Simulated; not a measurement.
C₁₀H₁₁F₉N₂O₆S₃⁻, that is 1-ethyl-3-methylimidazolium tris(triflyl)methide with one electron more. Charge -1, multiplicity 2. Geometry r2SCAN-D4/def2-SVP, that of the neutral singlet; atoms count from 1.

```xyz
41

C    -0.030    1.843    4.400
C    -0.558    1.198    3.131
N    -0.275    1.995    1.931
C    -1.119    2.908    1.340
C    -0.488    3.367    0.217
N     0.732    2.734    0.151
C     1.613    2.717   -1.012
C     0.834    1.898    1.187
H    -0.277    1.209    5.264
H    -0.475    2.837    4.566
H     1.065    1.953    4.366
H    -0.121    0.204    2.950
H    -1.650    1.068    3.162
H    -2.095    3.143    1.758
H    -0.813    4.066   -0.549
H     1.281    1.921   -1.699
H     2.639    2.508   -0.684
H     1.580    3.701   -1.497
H     1.634    1.178    1.348
O     0.951   -2.260   -3.764
S     0.550   -1.173   -2.871
O     1.431   -0.018   -2.653
C     0.041   -1.914   -1.398
S    -0.313   -0.908   -0.074
O    -0.609    0.425   -0.650
O     0.596   -0.985    1.088
C    -1.992   -1.429    0.656
F    -2.727   -2.084   -0.221
F    -2.615   -0.277    0.975
F    -1.848   -2.129    1.765
S     0.086   -3.627   -1.174
O    -0.525   -4.379   -2.261
O    -0.317   -3.815    0.229
C     1.923   -4.100   -1.214
F     2.684   -3.039   -0.947
F     2.251   -4.590   -2.397
F     2.128   -5.025   -0.281
C    -1.019   -0.415   -3.638
F    -1.055   -0.748   -4.923
F    -2.113   -0.870   -3.037
F    -0.985    0.912   -3.537
```

Single mean-field runs in def2-SVP are fitted with def2-universal-jkfit. The highest occupied level of the charge -1 doublet lies above zero (up to 1.91 eV). By energy differences it is unbound by 0.19 eV (vertical, against the charge 0 singlet, at PBE0-D4/def2-SVP) and held by the finite basis.

Estimate the Mulliken populations of the heavy atoms from the PBE0/def2-SVP orbitals of the program.


| atom | charge (e) | spin (α − β) |
| --- | --- | --- |
| C1 | -0.06 | 0.01 |
| C2 | 0.06 | -0.01 |
| N3 | -0.29 | 0.14 |
| C4 | 0.03 | 0.02 |
| C5 | 0.06 | -0.03 |
| N6 | -0.28 | 0.13 |
| C7 | 0.08 | -0.01 |
| C8 | 0.04 | 0.67 |
| O20 | -0.47 | 0.00 |
| S21 | 0.71 | 0.01 |
| O22 | -0.45 | 0.00 |
| C23 | -0.48 | 0.01 |
| S24 | 0.75 | 0.03 |
| O25 | -0.47 | 0.00 |
| O26 | -0.46 | -0.01 |
| C27 | 0.52 | 0.01 |
| F28 | -0.15 | 0.00 |
| F29 | -0.19 | 0.00 |
| F30 | -0.15 | 0.00 |
| S31 | 0.72 | 0.00 |
| O32 | -0.45 | 0.00 |
| O33 | -0.48 | 0.00 |
| C34 | 0.52 | 0.00 |
| F35 | -0.16 | 0.00 |
| F36 | -0.15 | 0.00 |
| F37 | -0.17 | 0.00 |
| C38 | 0.53 | 0.00 |
| F39 | -0.17 | 0.00 |
| F40 | -0.16 | 0.00 |
| F41 | -0.16 | 0.00 |
Mulliken values depend strongly on the basis.

Where does the spin sit?

Summed by element: C 0.67, N 0.27, H 0.03, O 0.00, S 0.04, F 0.00, of 1 unpaired in all. Largest on single atoms: C8 0.67, N3 0.14, N6 0.13.

And the Mayer bond orders between heavy atoms (over 0.3)?

C1–C2 1.08 (1.52 Å); C2–N3 0.99 (1.47 Å); N3–C4 1.11 (1.38 Å); N3–C8 1.07 (1.34 Å); C4–C5 1.63 (1.37 Å); C5–N6 1.15 (1.38 Å); N6–C7 0.97 (1.46 Å); N6–C8 1.09 (1.34 Å); O20–S21 1.65 (1.46 Å); S21–O22 1.67 (1.47 Å); S21–C23 0.93 (1.73 Å); S21–C38 0.70 (1.90 Å); C23–S24 0.94 (1.70 Å); C23–S31 0.94 (1.73 Å); S24–O25 1.58 (1.48 Å); S24–O26 1.62 (1.48 Å); S24–C27 0.70 (1.90 Å); C27–F28 1.13 (1.32 Å); C27–F29 1.08 (1.35 Å); C27–F30 1.12 (1.32 Å); S31–O32 1.72 (1.46 Å); S31–O33 1.63 (1.47 Å); S31–C34 0.70 (1.90 Å); C34–F35 1.12 (1.33 Å); C34–F36 1.13 (1.32 Å); C34–F37 1.12 (1.33 Å); C38–F39 1.12 (1.33 Å); C38–F40 1.12 (1.33 Å); C38–F41 1.12 (1.33 Å).
